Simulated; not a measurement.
All-electron atom: Lu+ in [Xe] 4f14 6s2. Method: Dirac Kohn-Sham, exchange-only B88, spin-unpolarised, spherical densities, point nucleus; computed with a radial shooting solver on a logarithmic mesh with Libxc functionals.

Unscreened Slater integrals over Kohn-Sham orbitals (hartree). Large and small components are both included. Empty in this configuration: 5d3/2.

F0(6s1/2,6s1/2): 0.27305
F0(6s1/2,4f7/2): 0.35677
G3(6s1/2,4f7/2): 0.012283
F0(6s1/2,4f5/2): 0.35718
G3(6s1/2,4f5/2): 0.011861
F0(6s1/2,5p3/2): 0.33865
G1(6s1/2,5p3/2): 0.029496
F0(6s1/2,5d3/2): 0.30815
G2(6s1/2,5d3/2): 0.10339
F0(4f7/2,4f7/2): 1.2875
F2(4f7/2,4f7/2): 0.60131
F4(4f7/2,4f7/2): 0.37529
F6(4f7/2,4f7/2): 0.26945
F0(4f7/2,4f5/2): 1.3002
F2(4f7/2,4f5/2): 0.60795
F4(4f7/2,4f5/2): 0.37958
G2(4f7/2,4f5/2): 0.60604
G4(4f7/2,4f5/2): 0.37844
G6(4f7/2,4f5/2): 0.27177
F0(4f7/2,5p3/2): 0.76897
F2(4f7/2,5p3/2): 0.25032
G2(4f7/2,5p3/2): 0.12698
G4(4f7/2,5p3/2): 0.097725
F0(4f7/2,5d3/2): 0.51070
F2(4f7/2,5d3/2): 0.11098
G3(4f7/2,5d3/2): 0.041729
G5(4f7/2,5d3/2): 0.031140
F0(4f5/2,4f5/2): 1.3131
F2(4f5/2,4f5/2): 0.61487
F4(4f5/2,4f5/2): 0.38407
F0(4f5/2,5p3/2): 0.77188
F2(4f5/2,5p3/2): 0.24760
G2(4f5/2,5p3/2): 0.12270
G4(4f5/2,5p3/2): 0.094956
F0(4f5/2,5d3/2): 0.51168
F2(4f5/2,5d3/2): 0.10880
G1(4f5/2,5d3/2): 0.051611
G3(4f5/2,5d3/2): 0.039904
F0(5p3/2,5p3/2): 0.63377
F2(5p3/2,5p3/2): 0.33967
F0(5p3/2,5d3/2): 0.46707
F2(5p3/2,5d3/2): 0.21127
G1(5p3/2,5d3/2): 0.24448
G3(5p3/2,5d3/2): 0.14827
F0(5d3/2,5d3/2): 0.38575
F2(5d3/2,5d3/2): 0.19168

Timing: the calculation behind this took 0.24 s of wall time on one thread (processor not recorded).
